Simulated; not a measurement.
`[SiH3]O[CH2][AlH][Cl]` and `O[CH2][AlH][Cl]` differ in one atom or group.

PBE0-D4/def2-TZVP geometries, multiplicity 1. Each molecule was computed in one conformer, which needn't be the lowest.

| property | `[SiH3]O[CH2][AlH][Cl]` |
| --- | --- |
| LUMO energy (B3LYP/def2-TZVPP) / eV | -1.38 |
| size of the dipole moment (ωB97M-V/def2-TZVPP) / D | 1.96 |
| HOMO–LUMO gap (PBE/def2-TZVPP) / eV | 4.21 |
| LUMO energy (PBE0/def2-TZVPP) / eV | -1.22 |
| size of the dipole moment (B3LYP/def2-TZVPP) / D | 1.97 |
| HOMO–LUMO gap (B3LYP/def2-TZVPP) / eV | 6.00 |

**Question.** What does the change do to each property? (Estimate.)

**Answer.** The calculation gave: 
```
                                          property  `O[CH2][AlH][Cl]`  shift
               LUMO energy (B3LYP/def2-TZVPP) / eV              -1.63  -0.25
size of the dipole moment (ωB97M-V/def2-TZVPP) / D               1.74  -0.22
               HOMO–LUMO gap (PBE/def2-TZVPP) / eV               3.98  -0.23
                LUMO energy (PBE0/def2-TZVPP) / eV              -1.41  -0.19
  size of the dipole moment (B3LYP/def2-TZVPP) / D               1.71  -0.26
             HOMO–LUMO gap (B3LYP/def2-TZVPP) / eV               5.81  -0.19
```

With PBE0 the HOMO falls by 0.08 eV and the LUMO falls by 0.19 eV, so the gap narrows by about 0.11 eV. PBE moves the HOMO by 0.11 eV and ωB97M-V by -0.14 eV. Dipoles are sizes alone; their direction can turn.

B3LYP here is the variant with VWN-RPA as its local correlation; programs differ in this.

Positive LUMOs are unbound, so they and the gaps depend on the basis.

Wall times of runs on species here (8 to 11 atoms): PBE0-D4/def2-TZVPP single point (2 runs), 2.7 to 3.3 s each on 2 to 4 threads; B97M-V/def2-TZVPP single point, 7 s on 2 threads; wB97M-V/def2-TZVPP single point (2 runs), 9.5 to 12 s each on 2 to 4 threads; PBE0-D4/def2-TZVP relaxation (2 runs), 42 to 46 s each on 2 to 4 threads; PBE0-D4/def2-TZVP vibrational analysis, 94 s on 2 threads. They ran on Arm Neoverse V2 or Intel Xeon at 2.6 GHz. The hosts were shared, so the times are rough. The program was a development build.
